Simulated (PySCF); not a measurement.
## Atomic charges against the basis set

Species: C3H10AlN.
SMILES with atom numbers: `[NH3+:1][AlH2-:2][CH:3]1[CH2:4][CH2:5]1` (hydrogens: H6, H7, H8 on N1; H9, H10 on Al2; H11 on C3; H12, H13 on C4; H14, H15 on C5)

Structure used (PBE0-D3(BJ)/def2-SVP), in Å, numbered top down from 1:
```
atom  x, y, z in Å
N1     2.201    0.292   -0.184
Al2    0.652    0.429    1.187
C3    -0.666   -0.691    0.247
C4    -2.092   -0.219    0.072
C5    -1.182   -0.237   -1.109
H6     2.567   -0.660   -0.241
H7     1.840    0.532   -1.109
H8     2.986    0.913    0.015
H9     1.394   -0.133    2.498
H10    0.354    2.009    1.084
H11   -0.584   -1.784    0.334
H12   -2.897   -0.960    0.108
H13   -2.376    0.754    0.488
H14   -0.849    0.728   -1.511
H15   -1.364   -0.990   -1.884
```

PBE0 throughout (PySCF), one geometry, spherical d and f functions. The structure is a single PBE0-D3(BJ)/def2-SVP conformer in the gas phase; no vibrational or solvent corrections. Atoms taken as equivalent share a column and are averaged. The first 7 of 9 kinds of atom are listed.

Mulliken charges (e):

```csv
basis,functions,N1,Al2,C3,C4/C5,H6/H7/H8,H9/H10,H11
STO-3G,39,-0.491,+0.746,-0.315,-0.190,+0.238,-0.285,+0.040
6-31G,69,-0.953,+0.654,-0.531,-0.349,+0.381,-0.217,+0.161
pcSseg-0,69,-0.897,+1.009,-0.890,-0.458,+0.361,-0.287,+0.244
6-31G*,94,-0.974,+0.356,-0.391,-0.371,+0.400,-0.147,+0.163
cc-pVDZ,124,-0.140,+0.221,-0.292,-0.062,+0.144,-0.138,+0.019
def2-SVP,124,-0.238,+0.503,-0.441,-0.091,+0.166,-0.204,+0.054
"6-311+G(2d,p)",203,-0.729,+0.629,-0.368,-0.302,+0.294,-0.168,+0.096
aug-cc-pVDZ,209,-0.312,-0.087,+0.622,+0.899,+0.110,+0.080,-0.511
def2-TZVP,221,-0.552,+0.221,-0.291,-0.255,+0.286,-0.140,+0.106
IGLO-III,284,-0.706,+0.820,-0.409,-0.250,+0.299,-0.309,+0.111
cc-pVTZ,294,-0.124,+0.113,-0.201,-0.238,+0.158,-0.139,+0.089
pcSseg-2,327,-0.343,+0.727,-0.437,-0.118,+0.187,-0.284,+0.056
```

IAO charges (e):

```tsv
basis	functions	N1	Al2	C3	C4/C5	H6/H7/H8	H9/H10	H11
STO-3G	39	-0.527	+0.879	-0.489	-0.278	+0.253	-0.323	+0.106
6-31G	69	-0.619	+0.514	-0.476	-0.289	+0.295	-0.206	+0.135
pcSseg-0	69	-0.592	+0.548	-0.496	-0.287	+0.288	-0.217	+0.138
6-31G*	94	-0.610	+0.574	-0.487	-0.275	+0.290	-0.224	+0.129
cc-pVDZ	124	-0.604	+0.570	-0.488	-0.278	+0.289	-0.224	+0.131
def2-SVP	124	-0.594	+0.594	-0.489	-0.269	+0.286	-0.234	+0.127
6-311+G(2d,p)	203	-0.629	+0.604	-0.505	-0.288	+0.296	-0.233	+0.136
aug-cc-pVDZ	209	-0.622	+0.579	-0.496	-0.287	+0.294	-0.226	+0.135
def2-TZVP	221	-0.628	+0.610	-0.507	-0.287	+0.296	-0.234	+0.136
IGLO-III	284	-0.630	+0.612	-0.507	-0.289	+0.296	-0.235	+0.136
cc-pVTZ	294	-0.628	+0.600	-0.504	-0.288	+0.296	-0.231	+0.136
pcSseg-2	327	-0.630	+0.610	-0.507	-0.288	+0.296	-0.234	+0.136
```

Hirshfeld charges (e):

```
        basis  functions      N1     Al2      C3   C4/C5  H6/H7/H8  H9/H10     H11
       STO-3G         39  -0.090  +0.439  -0.187  -0.069    +0.134  -0.226  -0.008
        6-31G         69  -0.135  +0.291  -0.207  -0.090    +0.156  -0.200  +0.024
     pcSseg-0         69  -0.130  +0.314  -0.201  -0.090    +0.157  -0.208  +0.017
       6-31G*         94  -0.132  +0.278  -0.205  -0.090    +0.157  -0.199  +0.026
      cc-pVDZ        124  -0.146  +0.315  -0.204  -0.095    +0.157  -0.204  +0.023
     def2-SVP        124  -0.145  +0.316  -0.206  -0.096    +0.160  -0.207  +0.023
6-311+G(2d,p)        203  -0.163  +0.344  -0.214  -0.106    +0.157  -0.202  +0.025
  aug-cc-pVDZ        209  -0.172  +0.348  -0.214  -0.109    +0.158  -0.201  +0.028
    def2-TZVP        221  -0.163  +0.331  -0.211  -0.105    +0.160  -0.202  +0.026
     IGLO-III        284  -0.169  +0.336  -0.211  -0.108    +0.160  -0.200  +0.026
      cc-pVTZ        294  -0.164  +0.330  -0.210  -0.104    +0.160  -0.203  +0.026
     pcSseg-2        327  -0.172  +0.345  -0.214  -0.108    +0.160  -0.203  +0.027
```

ESP-fitted charges (e):

```csv
basis,functions,N1,Al2,C3,C4/C5,H6/H7/H8,H9/H10,H11
STO-3G,39,-0.578,+0.473,-0.198,-0.269,+0.294,-0.248,+0.055
6-31G,69,-0.750,+0.572,-0.289,-0.307,+0.342,-0.296,+0.107
pcSseg-0,69,-0.767,+0.793,-0.432,-0.339,+0.344,-0.359,+0.148
6-31G*,94,-0.708,+0.500,-0.223,-0.325,+0.327,-0.273,+0.092
cc-pVDZ,124,-0.640,+0.502,-0.198,-0.290,+0.303,-0.274,+0.074
def2-SVP,124,-0.626,+0.569,-0.252,-0.280,+0.300,-0.296,+0.085
"6-311+G(2d,p)",203,-0.698,+0.618,-0.226,-0.333,+0.311,-0.302,+0.087
aug-cc-pVDZ,209,-0.689,+0.630,-0.233,-0.314,+0.307,-0.306,+0.086
def2-TZVP,221,-0.705,+0.614,-0.221,-0.326,+0.315,-0.303,+0.084
IGLO-III,284,-0.681,+0.621,-0.225,-0.318,+0.306,-0.306,+0.083
cc-pVTZ,294,-0.687,+0.602,-0.216,-0.316,+0.310,-0.300,+0.080
pcSseg-2,327,-0.665,+0.630,-0.235,-0.321,+0.302,-0.309,+0.086
```

Some averages cover members that differ in this geometry, most widely: C4/C5, Mulliken in aug-cc-pVDZ +0.846 to +0.951; C4/C5, ESP-fitted in 6-311+G(2d,p) -0.367 to -0.298; H6/H7/H8, Mulliken in aug-cc-pVDZ +0.070 to +0.131; C4/C5, ESP-fitted in aug-cc-pVDZ -0.344 to -0.284 e.

Question: Which scheme is steadiest as the basis changes?

Answer: Largest range over the bases for any column: Hirshfeld 0.16 e, ESP-fitted 0.32 e, IAO 0.37 e, Mulliken 1.51 e. Hirshfeld charges move least and Mulliken charges most, counted in e. Without the minimal STO-3G basis the ranges are Hirshfeld 0.07, ESP-fitted 0.29, IAO 0.10, Mulliken 1.51 e.

Question: How much do the charges still move between the two largest bases, cc-pVTZ and pcSseg-2?

Answer: At most, over all atoms: Mulliken 0.615 e, IAO 0.010 e, Hirshfeld 0.016 e, ESP-fitted 0.028 e.

Question: What do the same runs give for the total energy, the frontier levels and the dipole moment?

Answer: 
| basis | energy (Eh) | HOMO (eV) | LUMO (eV) | μ (D) |
| --- | --- | --- | --- | --- |
| STO-3G | -412.1341 | -4.23 | 7.72 | 5.69 |
| 6-31G | -417.0937 | -6.61 | 0.35 | 5.54 |
| pcSseg-0 | -416.5020 | -6.98 | 0.37 | 5.74 |
| 6-31G* | -417.1519 | -6.57 | 0.40 | 5.39 |
| cc-pVDZ | -417.1817 | -6.72 | 0.28 | 5.25 |
| def2-SVP | -416.9780 | -6.76 | 0.29 | 5.36 |
| 6-311+G(2d,p) | -417.2358 | -6.83 | -0.72 | 5.10 |
| aug-cc-pVDZ | -417.1958 | -6.82 | -0.89 | 5.04 |
| def2-TZVP | -417.2510 | -6.80 | -0.22 | 5.15 |
| IGLO-III | -417.2578 | -6.82 | -0.40 | 5.10 |
| cc-pVTZ | -417.2508 | -6.79 | -0.13 | 5.14 |
| pcSseg-2 | -417.2597 | -6.83 | -0.52 | 5.13 |

The dipole is fixed by the density alone, so its range of 0.70 D shows that the density itself changes with the basis, not only its division among atoms.

Cost: 12 timed runs behind this (inputs of 15 atoms) needed 3.5 to 60 s of wall time each (median 18 s), on one thread of Arm Neoverse V1. Among them: PBE0/STO-3G NMR shielding, 3.5 s; PBE0/6-31G NMR shielding, 6.7 s; PBE0/def2-SVP NMR shielding, 11 s; PBE0/aug-cc-pVDZ NMR shielding, 27 s; PBE0/IGLO-III NMR shielding, 42 s; PBE0/pcSseg-2 NMR shielding, 60 s. This isn't a like-for-like benchmark. The hosts were shared with other jobs, which can slow a run.
